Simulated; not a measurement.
Consider the redistribution: `C[SiH](C)[SiH2]Cl` + `BOC[SiH2]Cl` → `BO[SiH](C)C` + `Cl[SiH2]C[SiH2]Cl`.

Program: an electronic-structure code. Geometries: PBE0-D4/def2-TZVP. ΔE: electronic, gas phase. CCSD(T)/CBS adds triple-zeta CCSD(T) − MP2 to the extrapolated MP2 energy (def2 sets, frozen cores). DFT in def2-TZVPP. B3LYP here is the variant with VWN-RPA as its local correlation; programs differ in this. Each species was taken in one conformer, which may not be the lowest.

```tsv
level	ΔE (kcal/mol)
PBE-D4	-44.4
B3LYP-D4	-49.1
PBE0	-47.6
CCSD/def2-TZVPP	-52.2
CCSD(T)/def2-TZVPP	-51.5
HF/def2-QZVPP	-55.3
SCS-MP2/def2-QZVPP	-54.3
MP2/CBS(def2)	-55.5
```

Q: What does CCSD(T)/CBS give? (An estimate is asked.)

A: the program gave: -52.1 kcal/mol. The listed levels differ from it by 7.7, 3.0, 4.5, -0.1, 0.6, -3.2, -2.2, -3.4 kcal/mol.

Largest T1 diagnostic among the species: 0.013.

From PBE to PBE0 (25 % exact exchange), in def2-TZVPP and without D4, ΔE moves by −3.2 kcal/mol.

CCSD(T)/CBS has its own doubt, a few kJ/mol and more with outer-core shells, so smaller differences from it don't rank the levels.

Wall time of a run on species here: PBE0-D4/def2-TZVP vibrational analysis, 90 s. It ran on one NVIDIA H100 GPU, with 2 threads (processor not recorded). Shared GPU; development build.
